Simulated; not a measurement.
Species: CdCl (charge 0, doublet). SMILES of the parent species: [Cl][Cd]
Geometry: optimised at B3LYP-D3(BJ)/def2-TZVP.

Unscaled harmonic wavenumbers (cm⁻¹) in rising order, each level at its own minimum reached from this structure; the order of modes can differ between levels, and a negative number is imaginary. B3LYP-D3(BJ)/def2-TZVP: 288.

HF/3-21G: 303. Zero-point energy 0.4 against 0.4 kcal/mol.

HF/6-31G* with LANL2DZ past Ar: 325. Zero-point energy 0.5 against 0.4 kcal/mol.

B3LYP/6-31G* with LANL2DZ past Ar: 283. Zero-point energy 0.4 against 0.4 kcal/mol.
